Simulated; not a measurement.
Cu₂F⁺. Charge 1, multiplicity 1. Geometry relaxed at PBE-D4/def2-TZVP.

Cartesian coordinates in Å:
```
Cu -0.443 1.351 1.211
Cu 0.437 -1.355 -1.209
F 0.006 0.003 -0.002
```

The structure comes from a short search, and lower isomers may exist.

(1) Estimate the harmonic wavenumbers at RKS PBE-D4/def2-TZVP (unscaled). Is this a minimum?

## Answers

(1) 34, 34, 221, 556 cm⁻¹. Yes, no mode is imaginary beyond noise. Zero-point energy 5.1 kJ/mol. It took 14 s on 4 threads of Arm Neoverse N1 on a shared host.
